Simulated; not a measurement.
Basis-set extrapolation for C2H5BCl2 (`BCC(Cl)Cl`) (PBE0-D4/def2-TZVP geometry, frozen core, the Gaussian-basis code of the program). Multiplicity 1, RHF reference.

```
                       def2-TZVPP    def2-QZVPP
                 HF  -1022.369949  -1022.400203
    MP2 correlation     -0.823217     -0.890878
CCSD(T) correlation     -0.920376       not run
```

Energies in hartree. Use E(X) = E(∞) + A·exp(−7.88·√X) for Hartree–Fock and E(X) = E(∞) + B·X^(−2.97) for correlation, with X = 3 and 4, and add CCSD(T) minus MP2 of the smaller set to the MP2 limit.

Q: What is the CCSD(T) energy at the basis-set limit?

A: HF limit: -1022.400203 + (-0.030254) × 0.13774 = -1022.40437. MP2 limit: -0.890878 + (-0.067661) × 0.74074 = -0.94100. Higher-order term: -0.920376 − (-0.823217) = -0.09716. Total: -1023.44253 hartree, 399.6 kJ/mol below CCSD(T)/def2-TZVPP.

Wall times of runs on this molecule (10 atoms): PBE0-D4/def2-TZVPP single point, 3.3 s; PBE0-D4/def2-TZVP vibrational analysis, 2.4 min. They ran on 4 threads of Arm Neoverse V1. The hosts were shared, so the times are rough. The program was a development build.
